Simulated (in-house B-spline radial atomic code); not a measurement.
Successive ionisation energies of hassium; each step leads to the configuration of the next row (after the last: [Xe] 4f14). Dirac energy differences include first-order Breit, QED and recoil terms. NIST's values go from ground level to ground level; the uncertainty of those that are theory runs from under 0.1 % in few-electron ions to several per cent in heavy many-electron ones. Computed with a radial B-spline atomic code at the basis-set limit: Dirac-Hartree-Fock, jj configuration that fills j = l - 1/2 first, finite nuclei.

For ions that NIST doesn't list, the configuration is carried over from the isoelectronic series.

A number in brackets counts the electrons of a j subshell.

```json
{"ion": "Hs25+", "configuration": "[Xe] 4f14 5d10 5f5/2(3) 6s2", "ionisation energy (eV)": "630.8", "tabulated value (eV)": "-", "tabulated kind": "-", "computed minus tabulated (eV)": "-", "highest orbital": "6s1/2", "largest mean radius (bohr)": "0.86622"}
{"ion": "Hs26+", "configuration": "[Xe] 4f14 5d10 5f5/2(2) 6s2", "ionisation energy (eV)": "665.1", "tabulated value (eV)": "-", "tabulated kind": "-", "computed minus tabulated (eV)": "-", "highest orbital": "6s1/2", "largest mean radius (bohr)": "0.85791"}
{"ion": "Hs27+", "configuration": "[Xe] 4f14 5d10 5f5/2(1) 6s2", "ionisation energy (eV)": "689.2", "tabulated value (eV)": "-", "tabulated kind": "-", "computed minus tabulated (eV)": "-", "highest orbital": "6s1/2", "largest mean radius (bohr)": "0.84982"}
{"ion": "Hs28+", "configuration": "[Xe] 4f14 5d10 5f5/2(1) 6s1", "ionisation energy (eV)": "717.2", "tabulated value (eV)": "-", "tabulated kind": "-", "computed minus tabulated (eV)": "-", "highest orbital": "6s1/2", "largest mean radius (bohr)": "0.84377"}
{"ion": "Hs29+", "configuration": "[Xe] 4f14 5d10 5f5/2(1)", "ionisation energy (eV)": "761.0", "tabulated value (eV)": "-", "tabulated kind": "-", "computed minus tabulated (eV)": "-", "highest orbital": "5f5/2", "largest mean radius (bohr)": "0.62773"}
{"ion": "Hs30+", "configuration": "[Xe] 4f14 5d10", "ionisation energy (eV)": "983.6", "tabulated value (eV)": "984", "tabulated kind": "tabulated theory", "computed minus tabulated (eV)": "-0.4", "highest orbital": "5d5/2", "largest mean radius (bohr)": "0.58767"}
{"ion": "Hs31+", "configuration": "[Xe] 4f14 5d3/2(4) 5d5/2(5)", "ionisation energy (eV)": "1022.0", "tabulated value (eV)": "1020", "tabulated kind": "tabulated theory", "computed minus tabulated (eV)": "2.0", "highest orbital": "5d5/2", "largest mean radius (bohr)": "0.58342"}
{"ion": "Hs32+", "configuration": "[Xe] 4f14 5d3/2(4) 5d5/2(4)", "ionisation energy (eV)": "1060.7", "tabulated value (eV)": "1060", "tabulated kind": "tabulated theory", "computed minus tabulated (eV)": "0.7", "highest orbital": "5d5/2", "largest mean radius (bohr)": "0.57959"}
{"ion": "Hs33+", "configuration": "[Xe] 4f14 5d3/2(4) 5d5/2(3)", "ionisation energy (eV)": "1099.8", "tabulated value (eV)": "1101", "tabulated kind": "tabulated theory", "computed minus tabulated (eV)": "-1.2", "highest orbital": "5d5/2", "largest mean radius (bohr)": "0.57583"}
{"ion": "Hs34+", "configuration": "[Xe] 4f14 5d3/2(4) 5d5/2(2)", "ionisation energy (eV)": "1139.3", "tabulated value (eV)": "1140", "tabulated kind": "tabulated theory", "computed minus tabulated (eV)": "-0.7", "highest orbital": "5d5/2", "largest mean radius (bohr)": "0.57213"}
{"ion": "Hs35+", "configuration": "[Xe] 4f14 5d3/2(4) 5d5/2(1)", "ionisation energy (eV)": "1179.2", "tabulated value (eV)": "1180", "tabulated kind": "tabulated theory", "computed minus tabulated (eV)": "-0.8", "highest orbital": "5d5/2", "largest mean radius (bohr)": "0.5685"}
{"ion": "Hs36+", "configuration": "[Xe] 4f14 5d3/2(4)", "ionisation energy (eV)": "1253.4", "tabulated value (eV)": "1253", "tabulated kind": "tabulated theory", "computed minus tabulated (eV)": "0.4", "highest orbital": "5d3/2", "largest mean radius (bohr)": "0.5488"}
{"ion": "Hs37+", "configuration": "[Xe] 4f14 5d3/2(3)", "ionisation energy (eV)": "1294.9", "tabulated value (eV)": "1294", "tabulated kind": "tabulated theory", "computed minus tabulated (eV)": "0.9", "highest orbital": "5d3/2", "largest mean radius (bohr)": "0.54506"}
{"ion": "Hs38+", "configuration": "[Xe] 4f14 5d3/2(2)", "ionisation energy (eV)": "1336.7", "tabulated value (eV)": "1338", "tabulated kind": "tabulated theory", "computed minus tabulated (eV)": "-1.3", "highest orbital": "5d3/2", "largest mean radius (bohr)": "0.54173"}
{"ion": "Hs39+", "configuration": "[Xe] 4f14 5d3/2(1)", "ionisation energy (eV)": "1379.0", "tabulated value (eV)": "1379", "tabulated kind": "tabulated theory", "computed minus tabulated (eV)": "0.0", "highest orbital": "5d3/2", "largest mean radius (bohr)": "0.53846"}
```

Timing: 16 timed runs behind this took 0.75 to 1.4 s of wall time each (median 1 s), on one thread (processor not recorded).
